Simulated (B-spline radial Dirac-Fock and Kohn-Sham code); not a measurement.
## Md³⁺: non-radiative channels of the N2 vacancy

System: mendelevium as Md³⁺ in the configuration 1s2 2s2 2p6 3s2 3p6 3d10 4s2 4p6 4d10 4f14 5s2 5p6 5d10 5f12 6s2 6p6.

These are calculated numbers from a radial atomic solver; the model is independent-particle rates on relativistic LDA orbitals of the hole state (multipoles up to L = 3, Coulomb Auger matrix elements, transition energies from Dirac-Fock). Kinetic energies are configuration averages from the vacuum level; the two-hole energies are estimated from single-hole states.

```
transition  kinetic energy (eV)  width (meV)  share (%)
   N2-N4N6                    –          473        3.8
   N2-N4N7                    –         1800       14.7
   N2-N3O3                48.18          330        2.7
   N2-N5N6                    –         1060        8.6
   N2-N5N7                    –          299        2.4
   N2-N4O1                175.6          733        6.0
   N2-N3O4                176.2          211        1.7
   N2-N3O5                192.2          292        2.4
   N2-N4O2                262.5          616        5.0
   N2-N5O2                332.2          504        4.1
   N2-N3O7                338.5          130        1.1
   N2-N4O3                366.4          631        5.1
   N2-N4O4                495.7          325        2.6
   N2-N4O5                510.8          436        3.5
   N2-N6N7                    –          204        1.7
   N2-N4P1                597.8          143        1.2
   N2-N4O6                654.9          123        1.0
   N2-N4O7                657.3          230        1.9
   N2-N6O1                    –          121        1.0
   N2-N6O2                    –          433        3.5
   N2-N7O2                    –          651        5.3
   N2-N6O4                    –          141        1.1
   N2-N6O5                    –          145        1.2
   N2-N7O4                    –          315        2.6
```

A dash stands for an energy that rests on an unreliable hole state.

Coster-Kronig rates are the weakest part of this model and often come out 1.5 to 2.5 times too large. Super-Coster-Kronig decay this fast strains the one-particle picture, and such widths tend to come out too large. The listed channels hold 84 % of the non-radiative rate. Summed by principal shells, of 12.3 eV in all: NNO 57.1 %, NNN 31.7 %, NNP 5.8 %, NOO 4.7 %, NOP 0.7 %.
